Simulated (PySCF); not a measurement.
Intended: O$_{2}$Si, singlet, geometry from GFN2-xTB, CASSCF(6,8)/cc-pVDZ in PySCF.

Input for PySCF:
```python
from pyscf import gto, scf, mcscf
import numpy

mol = gto.Mole()
mol.atom = '''
    O    -0.000000   -0.000000   -1.491084
    Si    0.000000    0.000000    0.000000
    O     0.000000    0.000000    1.491084
'''
mol.basis = 'cc-pvdz'
mol.charge = 0
mol.spin = 0
mol.verbose = 4
mol.build()

mf = scf.RHF(mol)
mf.kernel()
mc = mcscf.CASSCF(mf, 6, 8)
mc.fix_spin_(ss=0.0)
mc.kernel()
occ = numpy.linalg.eigvalsh(mc.fcisolver.make_rdm1(mc.ci, mc.ncas, mc.nelecas))[::-1]
ss = mc.fcisolver.spin_square(mc.ci, mc.ncas, mc.nelecas)[0]
print('natural occupations', occ.round(4), ' <S^2>', round(ss, 4))
```

What the program printed (banner, timings and long lists left out):

```
PySCF version 2.14.0

[INPUT] verbose = 4
[INPUT] num. atoms = 3
[INPUT] num. electrons = 30
[INPUT] charge = 0
[INPUT] spin (= nelec alpha-beta = 2S) = 0
[INPUT] symmetry False subgroup None
[INPUT] Mole.unit = angstrom
[INPUT] Symbol           X                Y                Z      unit          X                Y                Z       unit  Magmom
[...]
nuclear repulsion = 90.8529405422632
number of shells = 15
number of NR pGTOs = 93
number of NR cGTOs = 46
basis = cc-pvdz
ecp = {}

******** <class 'pyscf.scf.hf.RHF'> ********
method = RHF
initial guess = minao
damping factor = 0
level_shift factor = 0
DIIS = <class 'pyscf.scf.diis.CDIIS'>
diis_start_cycle = 1
diis_space = 8
diis_damp = 0
SCF conv_tol = 1e-09
SCF conv_tol_grad = None
SCF max_cycles = 50
direct_scf = True
direct_scf_tol = 1e-13
Set gradient conv threshold to 3.16228e-05
Initial guess from minao.
init E= -438.756977090809
[...]
cycle= 1 E= -438.460899669868  delta_E= 0.296  |g|= 0.87  |ddm|= 1.79
[...]
cycle= 2 E= -438.517641475371  delta_E= -0.0567  |g|= 0.747  |ddm|= 1.05
[...]
cycle= 3 E= -438.628184785834  delta_E= -0.111  |g|= 0.0392  |ddm|= 0.437
[...]
cycle= 4 E= -438.628866814977  delta_E= -0.000682  |g|= 0.0127  |ddm|= 0.0399
[...]
cycle= 5 E= -438.629014169373  delta_E= -0.000147  |g|= 0.00439  |ddm|= 0.0222
[...]
cycle= 6 E= -438.629034471553  delta_E= -2.03e-05  |g|= 0.000665  |ddm|= 0.0107
[...]
cycle= 7 E= -438.629034744091  delta_E= -2.73e-07  |g|= 0.000153  |ddm|= 0.00124
[...]
cycle= 8 E= -438.629034750481  delta_E= -6.39e-09  |g|= 1.43e-05  |ddm|= 0.000199
[...]
cycle= 9 E= -438.62903475057  delta_E= -8.89e-11  |g|= 1.13e-06  |ddm|= 2.67e-05
[...]
Extra cycle  E= -438.629034750571  delta_E= -1.14e-12  |g|= 2.88e-07  |ddm|= 1.43e-06
converged SCF energy = -438.629034750571

******** <class 'pyscf.mcscf.mc1step.CASSCF'> ********
CAS (4e+4e, 6o), ncore = 11, nvir = 29
max_cycle_macro = 50
max_cycle_micro = 4
conv_tol = 1e-07
conv_tol_grad = None
orbital rotation max_stepsize = 0.02
orbital rotation threshold for CI restart = 0.01
augmented hessian ah_max_cycle = 30
augmented hessian ah_conv_tol = 1e-12
augmented hessian ah_linear dependence = 1e-14
augmented hessian ah_level shift = 1e-08
augmented hessian ah_start_tol = 2.5
augmented hessian ah_start_cycle = 3
augmented hessian ah_grad_trust_region = 3
kf_trust_region = 3
kf_interval = 4
ci_response_space = 4
ci_grad_trust_region = 3
with_dep4 0
natorb = False
canonicalization = True
sorting_mo_energy = False
[...]
CASCI E = -438.635718228082  S^2 = 0.0000000
[...]
macro iter  35 ( 12 JK    3 micro), CASSCF E = -438.692408832287  dE =  3.87340418e-06  S^2 = 0.0000000
               |grad[o]|=0.00047  |grad[c]|=0.00392  |ddm|=0.00148  |maxRot[o]|=0.0465
macro iter  36 ( 17 JK    4 micro), CASSCF E = -438.692410667833  dE = -1.83554590e-06  S^2 = 0.0000000
               |grad[o]|=0.000705  |grad[c]|=0.00104  |ddm|=0.000448  |maxRot[o]|=0.0209
macro iter  37 (  7 JK    2 micro), CASSCF E = -438.692412328085  dE = -1.66025228e-06  S^2 = 0.0000000
               |grad[o]|=0.000205  |grad[c]|=0.000571  |ddm|=0.000302  |maxRot[o]|=0.0237
macro iter  38 ( 12 JK    3 micro), CASSCF E = -438.692412811476  dE = -4.83391432e-07  S^2 = 0.0000000
               |grad[o]|=0.000287  |grad[c]|=0.00954  |ddm|=0.00243  |maxRot[o]|=0.0602
macro iter  39 ( 11 JK    2 micro), CASSCF E = -438.692405476984  dE =  7.33449184e-06  S^2 = 0.0000000
               |grad[o]|=0.000705  |grad[c]|=0.00516  |ddm|=0.0012  |maxRot[o]|=0.0463
macro iter  40 ( 21 JK    4 micro), CASSCF E = -438.692407570858  dE = -2.09387332e-06  S^2 = 0.0000000
               |grad[o]|=0.002  |grad[c]|=0.000572  |ddm|=0.000274  |maxRot[o]|=0.00895
macro iter  41 (  7 JK    2 micro), CASSCF E = -438.692413441466  dE = -5.87060788e-06  S^2 = 0.0000000
               |grad[o]|=0.000551  |grad[c]|=0.000431  |ddm|=0.000379  |maxRot[o]|=0.0354
macro iter  42 (  7 JK    2 micro), CASSCF E = -438.692415098144  dE = -1.65667819e-06  S^2 = 0.0000000
               |grad[o]|=0.000333  |grad[c]|=0.000109  |ddm|=0.00016  |maxRot[o]|=0.0196
macro iter  43 ( 10 JK    2 micro), CASSCF E = -438.692415402092  dE = -3.03948298e-07  S^2 = 0.0000000
               |grad[o]|=0.000255  |grad[c]|=0.000151  |ddm|=7.49e-05  |maxRot[o]|=0.0031
macro iter  44 ( 11 JK    2 micro), CASSCF E = -438.692415536927  dE = -1.34834579e-07  S^2 = 0.0000000
               |grad[o]|=0.000351  |grad[c]|=6.69e-05  |ddm|=0.000111  |maxRot[o]|=0.00182
macro iter  45 (  8 JK    1 micro), CASSCF E = -438.692415576718  dE = -3.97918143e-08  S^2 = 0.0000000
               |grad[o]|=8.49e-05  |grad[c]|=8.67e-05  |ddm|=5.92e-05  |maxRot[o]|=0.00171
1-step CASSCF converged in  45 macro (564 JK 126 micro) steps
CASSCF canonicalization
Density matrix diagonal elements [1.98236085 1.98169726 1.97997626 1.9805688  0.03893991 0.03645693]
CASSCF energy = -438.692415576718
CASCI E = -438.692415576718  E(CI) = -20.0342178633626  S^2 = 0.0000000
natural occupations [1.9996 1.9987 1.9663 1.965  0.036  0.0344]  <S^2> 0.0
```

**Question.** Find the mistake and give the fix.

**Answer.** The numbers of orbitals and electrons are swapped; PySCF takes orbitals first. The run ends without an error, but with the wrong result: -438.69242 Eh against -438.72332 Eh for the correct input (19.39 kcal/mol). Mend: CASSCF(mf, 8, 6).
```diff
 mf.kernel()
-mc = mcscf.CASSCF(mf, 6, 8)
+mc = mcscf.CASSCF(mf, 8, 6)
 mc.fix_spin_(ss=0.0)
```
